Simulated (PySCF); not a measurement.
# Mayer bond orders and bond lengths

Compound: ZnMe2(NCMe)2, C6H12N2Zn (singlet state).
Geometry (PBE0-D3(BJ)/def2-SVP, Å), atoms numbered from 1 in this order:
```
atom  x, y, z in Å
Zn1    0.8068   -0.0281    0.7706
C2     0.1291   -0.1349    2.6281
H3    -0.9740   -0.1289    2.6515
H4     0.4734    0.7085    3.2516
H5     0.4601   -1.0583    3.1355
C6     2.1835    0.0654   -0.6543
H7     1.7228    0.1138   -1.6563
H8     2.8527   -0.8132   -0.6479
H9     2.8315    0.9540   -0.5518
N10   -0.5809    1.6980   -0.1144
C11   -0.7412    2.7799   -0.4859
C12   -0.9255    4.1407   -0.9525
H13   -1.8988    4.5293   -0.6213
H14   -0.8823    4.1720   -2.0505
H15   -0.1302    4.7837   -0.5486
N16   -0.5411   -1.7409   -0.2107
C17   -0.7485   -2.8511   -0.4530
C18   -0.9968   -4.2486   -0.7501
H19   -1.0033   -4.4099   -1.8375
H20   -1.9672   -4.5579   -0.3368
H21   -0.2068   -4.8701   -0.3044
```

Bond orders from the PBE0/pcSseg-1 (pcSseg-2 on Zn) density (PySCF). Isolated species at its PBE0-D3(BJ)/def2-SVP geometry, gas phase.

Task: Set the Mayer orders of the bonds beside their lengths.

Result: 
```json
{"bond": "Zn1–C2", "length (Å)": "1.980", "Mayer order": "0.860"}
{"bond": "Zn1–C6", "length (Å)": "1.984", "Mayer order": "0.842"}
{"bond": "Zn1–N10", "length (Å)": "2.385", "Mayer order": "0.108"}
{"bond": "Zn1–N16", "length (Å)": "2.390", "Mayer order": "0.106"}
{"bond": "C2–H3", "length (Å)": "1.103", "Mayer order": "0.967"}
{"bond": "C2–H4", "length (Å)": "1.104", "Mayer order": "0.970"}
{"bond": "C2–H5", "length (Å)": "1.104", "Mayer order": "0.969"}
{"bond": "C6–H7", "length (Å)": "1.104", "Mayer order": "0.968"}
{"bond": "C6–H8", "length (Å)": "1.104", "Mayer order": "0.971"}
{"bond": "C6–H9", "length (Å)": "1.105", "Mayer order": "0.970"}
{"bond": "N10–C11", "length (Å)": "1.155", "Mayer order": "2.914"}
{"bond": "C11–C12", "length (Å)": "1.450", "Mayer order": "1.044"}
{"bond": "C12–H13", "length (Å)": "1.099", "Mayer order": "0.935"}
{"bond": "C12–H14", "length (Å)": "1.099", "Mayer order": "0.935"}
{"bond": "C12–H15", "length (Å)": "1.100", "Mayer order": "0.933"}
{"bond": "N16–C17", "length (Å)": "1.155", "Mayer order": "2.915"}
{"bond": "C17–C18", "length (Å)": "1.450", "Mayer order": "1.044"}
{"bond": "C18–H19", "length (Å)": "1.099", "Mayer order": "0.935"}
{"bond": "C18–H20", "length (Å)": "1.099", "Mayer order": "0.935"}
{"bond": "C18–H21", "length (Å)": "1.100", "Mayer order": "0.933"}
```

Task: Sum the orders of all bonds at each heavy atom with more than one neighbour.

Result: Zn1 1.916, C2 3.766, C6 3.751, N10 3.022, C11 3.958, C12 3.847, N16 3.021, C17 3.959, C18 3.847. Orders between atoms that aren't bonded are not in these sums.

Mayer orders depend on the basis set.

Run time: the PBE0/pcSseg-1 Zn:pcSseg-2 NMR shielding run behind this (21 atoms in its input) took 48 s of wall time on 2 threads of Intel Xeon Platinum 8488C, with a peak memory of 2.2 GiB. The host was shared with other jobs.
